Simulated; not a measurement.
Species: sum formula GaO2H2, charge 0, multiplicity 2. It need not be the lowest isomer of its formula. SMILES: [OH][Ga][OH]

Atoms: Ga1, O2, H3, O4, H5. Bonds: Ga1-O2, Ga1-O4, O2-H3, O4-H5.

Optimised bond lengths (Å) and angles (degrees) at several levels: HF/def2-TZVP with the program; SVWN5/def2-TZVP with the program; r2SCAN/def2-TZVP with the program; wB97X-V/def2-TZVP with the program; MP2/def2-TZVP with the program.

```
coordinate  HF/def2-TZVP  SVWN5/def2-TZVP  r2SCAN/def2-TZVP  wB97X-V/def2-TZVP  MP2/def2-TZVP
----------  ------------  ---------------  ----------------  -----------------  -------------
Ga1-O2             1.775            1.787             1.798              1.795          1.807
O2-H3              0.940            0.974             0.963              0.961          0.965
O2-Ga1-O4          113.6            113.1             111.9              113.4          112.9
Ga1-O2-H3          119.0            113.0             113.6              114.6          113.7
```
